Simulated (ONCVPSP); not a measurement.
# Cm: ONCV pseudisation with PBEsol, scalar-relativistic reference atom.

* Element: curium (Cm)
* Generator: ONCVPSP 4.0.1
* Type: optimised norm-conserving Vanderbilt (ONCV)
* Functional: PBEsol
* Relativity: scalar-relativistic
* Frozen core: [Xe] 4f14 5d10
* Valence charge: 18
* Reference configuration: 5f8 6s2 6p6 7s2
* Partial waves: 6s+7s: rc 2.55 bohr, ncon 4, nbas 8, qcut 4 1/bohr, 2 projectors; 6p: rc 2.80 bohr, ncon 3, nbas 6, qcut 3.3 1/bohr, 1 projector; d scattering state at 0.07 Ha: rc 2.15 bohr, ncon 3, nbas 7, qcut 3.8 1/bohr, 1 projector; 5f: rc 1.80 bohr, ncon 5, nbas 10, qcut 8.5 1/bohr, 2 projectors, debl 2.6 Ha
* Local potential: polynomial inside 1.50 bohr (lpopt 1, dvloc0 6 Ha)
* Core correction: polynomial model core, fcfact 0.5

In the d channel the program set the typed energies aside and used 0.050 Ha.

- Cutoffs needed: 35 Ha and 88 Ha (the cutoffs (Ha) at which the residual kinetic energy of the hardest occupied pseudo-wave falls to 1 and 0.1 mHa per electron)
- Ghost test: no bound ghost flagged; no localised positive-energy state flagged
- Configuration tests: 2 of 4 tests not solved or not reliable
- rms error of d²Exc/dni dnj: 5.43 mHa without and 2.00 mHa with the model core

The ONCVPSP run behind this needed 4.7 s of wall time on one thread (processor not recorded).
